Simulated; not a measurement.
Problem. Fl I, configuration [Rn] 5f14 6d10 7s2 7p2 (a chosen configuration; the ground configuration is not known). All-electron calculation, scalar-relativistic Kohn-Sham, RPBE, spin-unpolarised, spherical densities, finite nucleus; Fermi nuclear charge, rms radius 6.1 fm (estimated from 0.836 A^(1/3) + 0.57 fm). Program: a radial shooting solver on a logarithmic mesh with Libxc functionals. Some entries of the table are withheld. Estimate them.

| orbital | occ. | eigenvalue (eV) | r(max) (bohr) |
|---|---|---|---|
| 1s | 2 | -201833.3 | 0.005007 |
| 2s | 2 | -41464.17 | 0.03307 |
| 2p | 6 | -30731.70 | 0.03107 |
| 3s | 2 | -11163.85 | 0.09615 |
| 3p | 6 | -8308.468 | 0.1054 |
| 3d | 10 | -6640.216 | 0.08758 |
| 4s | 2 | -3219.102 | 0.2134 |
| 4p | 6 | -2296.117 | 0.2406 |
| 4d | 10 | -1661.932 | 0.2436 |
| 4f | 14 | -1082.224 | 0.2049 |
| 5s | 2 | -850.9443 | 0.4243 |
| 5p | 6 | -542.6106 | 0.4889 |
| 5d | 10 | -310.1039 | (1) |
| 6s | 2 | -162.3481 | 0.8345 |
| 5f | 14 | -98.4635 | 0.5881 |
| 6p | 6 | -77.5164 | (2) |
| 6d | 10 | -17.1742 | 1.294 |
| 7s | 2 | -15.4471 | 1.882 |
| 7p | 2 | -3.1327 | 2.831 |

Solution. 
(1) 5d r(max) (bohr): 0.5370
(2) 6p r(max) (bohr): 1.016

The run behind this took 0.38 s on one thread (processor not recorded).
